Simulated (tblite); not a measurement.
Species: C9H16.
Atom-mapped SMILES: `[CH:1]#[C:2][CH2:3][CH2:4][C@H:5]([CH3:6])[CH2:7][CH2:8][CH3:9]` (hydrogens: H10 on C1; H11, H12 on C3; H13, H14 on C4; H15 on C5; H16, H17, H18 on C6; H19, H20 on C7; H21, H22 on C8; H23, H24, H25 on C9)

The geometry is computed with GFN2-xTB (gas phase).

**Question.** What internal coordinates does the optimisation give?

**Answer.** 
```csv
bond,length (pm),order
C1≡C2,119.7,triple
C2–C3,144.9,single
C3–C4,153.3,single
C4–C5,153.3,single
C5–C6,152.9,single
C5–C7,153.6,single
C7–C8,152.8,single
C8–C9,152.4,single
C1–H10,104.9,single
C3–H11,109.3,single
C3–H12,109.5,single
C4–H13,109.3,single
C4–H14,109.2,single
C5–H15,109.7,single
"C6–H16, C6–H17, C6–H18",108.8,single
C7–H19,109.3,single
C7–H20,109.2,single
C8–H21,109.1,single
C8–H22,109.1,single
"C9–H23, C9–H24, C9–H25",108.8,single
```

Bonds in one row agree within 1 pm and their mean is given. Orders are formal, as drawn. A selection of angles:
```csv
angle,degrees
C2–C1–H10,179.6
C1–C2–C3,179.2
C2–C3–C4,111.9
C2–C3–H11,109.0
C2–C3–H12,108.5
C4–C3–H11,110.4
C4–C3–H12,109.2
H11–C3–H12,107.8
C3–C4–C5,113.9
C3–C4–H13,108.4
C3–C4–H14,108.9
C5–C4–H13,108.1
C5–C4–H14,109.8
H13–C4–H14,107.5
C4–C5–C6,109.5
C4–C5–C7,113.7
C4–C5–H15,107.4
C6–C5–C7,111.4
C6–C5–H15,107.9
C7–C5–H15,106.7
C5–C6–H16,111.0
C5–C6–H17,110.4
H16–C6–H17,108.0
H16–C6–H18,108.5
C5–C7–C8,115.6
C5–C7–H19,107.8
C5–C7–H20,108.9
C8–C7–H19,108.4
C8–C7–H20,109.0
H19–C7–H20,106.8
C7–C8–C9,111.1
C7–C8–H21,110.2
C7–C8–H22,109.7
C9–C8–H21,108.9
C9–C8–H22,109.0
H21–C8–H22,107.9
C8–C9–H23,110.7
H23–C9–H24,108.2
```

Dihedral angles: C2–C3–C4–C5 59° (synclinal); C3–C4–C5–C6 -174° (antiperiplanar); C4–C5–C7–C8 58° (synclinal); C5–C7–C8–C9 177° (antiperiplanar).

Of the pairs four or more bonds apart, C2···H15 is among the closest relative to their van der Waals radii: 2.63 Å, 91 % of the sum of Bondi's values. The C–C distances run from 1.197 Å (C1≡C2, drawn triple) to 1.536 Å (C5–C7, drawn single), a spread of 0.339 Å.

Point group: C1 (no symmetry element, even within 0.4 Å). Its GFN2-xTB frequencies are all real (lowest 27 cm⁻¹). One conformer, not necessarily the lowest. 3 starts were optimised and ended at 0.00, 0.08 and 0.09 kcal/mol (GFN2-xTB); the lowest of these is shown.

Wall times with 25 atoms in the input: GFN2-xTB geometry optimisation, 0.47 s; GFN2-xTB harmonic vibrations run, 1.1 s. They ran on one thread of Arm Neoverse V1. This isn't a like-for-like benchmark. The hosts were shared, so the times are rough.
